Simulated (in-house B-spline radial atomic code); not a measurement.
Th⁴⁺. Computed with a B-spline radial atomic code. Model: all-electron spherical atom, spin shells full or empty, radial basis limit, no spin-orbit coupling, Breit or QED, empty-state partial waves extrapolated as (l+1/2)^-4, RPA, G0W0 and static COHSEX of the highest shell as one setting changes (uncorrelated shells keep exact exchange).

Without the two-electron picture change, core correlation of heavy ions comes too large.

Given: element Th; charge 4; filled core Xe; hamiltonian one-electron scalar X2C; mean-field start PBE; highest l of empty states 9; nuclear rms radius 5.7848 fm; highest mean-field shell 6p.

Shell: 4f 7 7, 5d 5 5, 6s 1 1, 6p 3 3 (electrons up and down).

```
lowest nl shells left uncorrelated  RPA correlation energy (hartree)  G0W0 level (eV)  G0W0 minus most complete (meV)  COHSEX level (eV)  linearised minus solved G0W0 (meV)
                                 0                           -7.8766            -61.4                               0            -64.242                               -33.4
                                 1                           -7.5977            -61.4                             0.3            -64.242                               -33.4
                                 2                                 ?                ?                               ?                  ?                                   ?
                                 3                           -6.7295          -61.399                               1            -64.241                               -33.4
                                 4                           -6.5253            -61.4                             0.7            -64.242                               -33.4
                                 5                           -5.8889          -61.404                            -3.1            -64.251                               -33.4
                                 6                           -4.8179          -61.396                             4.2            -64.233                               -33.3
                                 7                           -4.6301            -61.4                             0.3             -64.24                               -33.4
                                 8                            -4.062          -61.425                           -24.7            -64.297                               -33.7
                                 9                           -3.0766          -61.401                            -0.9            -64.255                               -33.4
                                10                           -1.6517          -61.314                            86.9            -64.087                               -32.2
                                11                           -1.5171          -61.315                            85.7            -64.094                               -32.2
                                12                           -1.1009          -61.307                            93.7            -64.094                               -32.5
                                13                                 ?                ?                               ?                  ?                                   ?
                                14                          -0.23247          -61.202                           198.7            -63.684                               -32.6
```

Question: What follows for lowest nl shells left uncorrelated = 13?

Answer: RPA correlation energy -0.33143 hartree; G0W0 level -60.943 eV; G0W0 minus most complete 457.2 meV; COHSEX level -63.446 eV; linearised minus solved G0W0 -30 meV.

Question: What follows for lowest nl shells left uncorrelated = 2?

Answer: RPA correlation energy -7.3739 hartree; G0W0 level -61.4 eV; G0W0 minus most complete 0.3 meV; COHSEX level -64.242 eV; linearised minus solved G0W0 -33.4 meV.

Timing: 14 timed runs behind this needed 1.2 to 7.2 s of wall time each (median 3.9 s), on one thread of Intel Xeon Platinum 8488C (Sapphire Rapids). The hosts were shared with other jobs.
